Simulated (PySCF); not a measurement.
Unknown compound

Molecular formula: C8H8ClP. Simulated spectra:

¹H NMR (500 MHz, computed): δ 8.98 (m, 1H), 7.93 (m, 1H), 7.55 (m, 1H), 1.90 (m, 1H), 1.49 (m, 2H), 0.97 (m, 2H).

¹³C{¹H} NMR (computed): δ 190.2, 162.9, 146.3, 139.2, 135.5, 25.1, 24.2 (2C).

How the numbers were obtained: coordinates at the GFN2-xTB level, shieldings: GIAO PBE0/pcSseg-1, in PySCF (non-relativistic, averaged over atoms made equivalent by symmetry, fast rotation or ring inversion, one computed conformer, gas phase).

δ = σ(ref) − σ, references computed at the same level: TMS for ¹H and ¹³C.

Problem. Which of these isomers gave the spectra?
A. Clc1cpcc(C2CC2)c1
B. Clc1ccc(C2CC2)pc1
C. Clc1cc(C2CC2)ccp1
D. Clc1ccc(P2CC2)cc1
E. Clc1pcccc1C1CC1

Solution. B. 

7 carbon signals for 8 carbons: some carbons are equivalent by symmetry or fast rotation. Carbon types of the structure: 2 × C, 4 × CH, 2 × CH2, which accounts for all hydrogens. δC 190.2: substituted aromatic carbon. δC 162.9, 139.2, 135.5: aromatic CH. δC 146.3: aromatic carbon bearing chlorine. δC 25.1, 24.2: three-membered-ring carbon; carbons of three-membered rings are unusually shielded. δH 8.98, 7.93, 7.55: hydrogen on an aromatic CH; it sits in the deshielding region of the aromatic ring current.

The others: Clc1pcccc1C1CC1 has carbons computed at 185.9, 164.9, 152.9, 138.2, 136.6, 21.3, 9.6; Clc1cpcc(C2CC2)c1 has carbons computed at 160.6, 159.4, 158.9, 151.2, 128.5, 21.8, 15.6; Clc1ccc(P2CC2)cc1 would give 5 carbon signals, not 7; Clc1cc(C2CC2)ccp1 has carbons computed at 183.4, 166.6, 155.5, 137.3, 133.4, 20.9, 16.0.

Carbons that carry Cl, above all several Cl atoms, come out too deshielded, partly because spin–orbit coupling is missing. Splittings by ³¹P in the carbon and heteronuclear signals aren't shown, as no couplings were computed. Shifts are as computed. Against solution values, carbons near 30 ppm lie about +3 ppm off and those near 130 ppm about +5 ppm; carbons on Cl a further +6 ppm. Of 1211 compounds with measured shifts, 218 miss one by over three times the rms of a fit or turn the order of signals round; such compounds aren't used in these exercises. No couplings were computed; multiplicities are counted from neighbouring protons, with m where these are inequivalent, close in shift, in a saturated or five-membered ring or joined by F or P, and br s for small geminal =CH2 splittings.

Timing: 5 timed runs behind this (PBE0/pcSseg-1 NMR shielding; inputs of 18 atoms) took 32 s to 2.2 min of wall time each (median 48 s), on one thread of Arm Neoverse V1 or Intel Xeon 6975P-C (where recorded). Some hosts were shared with other jobs, which can slow a run.
